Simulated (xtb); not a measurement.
H5O7Si2, charge +1, singlet, geometry from GFN2-xTB of the parent state (a state made from the parent by changing its charge); xtb 6.7.1 with GFN0-xTB.

Here is a job for xtb.
```
$ xtb mol.xyz --gfn 0 --chrg 1 --uhf 0 --json

# file mol.xyz
14

O     -1.38566584     0.78660913     1.19374284
Si    -1.44979382    -0.46813140     0.23735113
O     -2.72428454    -0.73770735    -0.72031402
O     -1.04288332    -1.88133176     0.90580808
O     -0.20484634     0.13436120    -0.66872121
Si     1.34533370     0.49601259    -0.26815213
O      1.34062698     1.40711970     1.06276785
O      2.23515150    -0.84507062    -0.08154727
O      1.86220299     1.25294659    -1.59312161
H     -3.07490152    -0.01432190    -1.23243207
H     -1.44040589    -2.67660478     0.55969025
H      0.48367677     1.57776362     1.46573652
H      2.06165158    -1.42767514     0.65418423
H      2.79000916     1.21508668    -1.80488245
```

Question: What does xtb print? Leave out banner, timings and long lists.

Answer: 
```
   ID    Z sym.   atoms
    1    8 O      1, 3-5, 7-9
    2   14 Si     2, 6
    3    1 H      10-14

           -------------------------------------------------
          |                Calculation Setup                |
           -------------------------------------------------

molecular fragmentation (1/2 indicates fragments):
11111111211112
# atoms in fragment 1/2:    12     2
 fragment masses (1/2) :      156.20       17.01
CMA distance (Bohr)    :   5.861
constraining FC (au)   :  0.0500

           -------------------------------------------------
          |                 G F N 0 - x T B                 |
           -------------------------------------------------

          ...................................................
          :                      SETUP                      :
          :.................................................:
          :  # basis functions                  58          :
          :  # atomic orbitals                  56          :
          :  # shells                           30          :
          :  # electrons                        54          :
          :  electronic temp.          300.0000000     K    :
          :  accuracy                    1.0000000          :
          :  -> integral cutoff          0.2500000E+02      :
          :  -> integral neglect         0.1000000E-07      :
          ...................................................

         :::::::::::::::::::::::::::::::::::::::::::::::::::::
         ::                     SUMMARY                     ::
         :::::::::::::::::::::::::::::::::::::::::::::::::::::
         :: total energy             -27.353030650705 Eh    ::
         :: gradient norm              0.049039797713 Eh/a0 ::
         :: HOMO-LUMO gap              0.311749894417 eV    ::
         ::.................................................::
         :: H0 energy                -28.615012472880 Eh    ::
         :: repulsion energy           0.219518850191 Eh    ::
         :: electrostat energy         1.047370078205 Eh    ::
         :: -> Gsolv                   0.000000000000 Eh    ::
         ::    -> Gsasa                0.000000000000 Eh    ::
         ::    -> Gshift               0.000000000000 Eh    ::
         :: dispersion energy         -0.004907106221 Eh    ::
         :: short-range corr.          0.000000000000 Eh    ::
         :: add. restraining           0.000000000000 Eh    ::
[...]
     5   8 O        1.538    -0.422    21.210     6.224
     6  14 Si       3.289     0.972   140.423    23.338
     7   8 O        1.575    -0.507    22.928     6.474
     8   8 O        1.576    -0.518    23.174     6.508
     9   8 O        1.576    -0.447    21.666     6.293
    10   1 H        0.812     0.481     0.360     0.942
    11   1 H        0.813     0.479     0.362     0.945
    12   1 H        0.814     0.494     0.343     0.920
    13   1 H        0.811     0.460     0.388     0.978
    14   1 H        0.813     0.465     0.381     0.969

 Mol. C6AA /au·bohr⁶  :       3480.010610
 Mol. C8AA /au·bohr⁸  :     125524.391118
 Mol. α(0) /au        :         96.318864

Wiberg/Mayer (AO) data.
largest (>0.10) Wiberg bond orders for each atom

 ---------------------------------------------------------------------------
     #   Z sym  total        # sym  WBO       # sym  WBO       # sym  WBO
 ---------------------------------------------------------------------------
     1   8 O    2.135 --     2 Si   1.238     5 O    0.667
     2  14 Si   4.380 --     1 O    1.238     3 O    1.115     4 O    1.110
                             5 O    0.898
     3   8 O    2.178 --     2 Si   1.115    10 H    0.976
     4   8 O    2.169 --     2 Si   1.110    11 H    0.977
     5   8 O    2.646 --     6 Si   0.916     2 Si   0.898     1 O    0.667
     6  14 Si   4.250 --     9 O    1.108     8 O    1.096     7 O    1.089
                             5 O    0.916
     7   8 O    2.208 --     6 Si   1.089    12 H    0.957
     8   8 O    2.189 --     6 Si   1.096    13 H    0.975
     9   8 O    2.196 --     6 Si   1.108    14 H    0.973
    10   1 H    0.985 --     3 O    0.976
    11   1 H    0.983 --     4 O    0.977
    12   1 H    1.026 --     7 O    0.957
    13   1 H    0.987 --     8 O    0.975
    14   1 H    0.981 --     9 O    0.973
 ---------------------------------------------------------------------------

Topologies differ in total number of bonds
Writing topology from bond orders to xtbtopo.mol

 dipole moment from electron density (au)
     X       Y       Z
  -0.7899  -0.1836  -0.7487  total (Debye):    2.805

           -------------------------------------------------
          | TOTAL ENERGY              -27.353030650705 Eh   |
          | GRADIENT NORM               0.049039797713 Eh/α |
          | HOMO-LUMO GAP               0.311749894417 eV   |
           -------------------------------------------------

normal termination of xtb
```
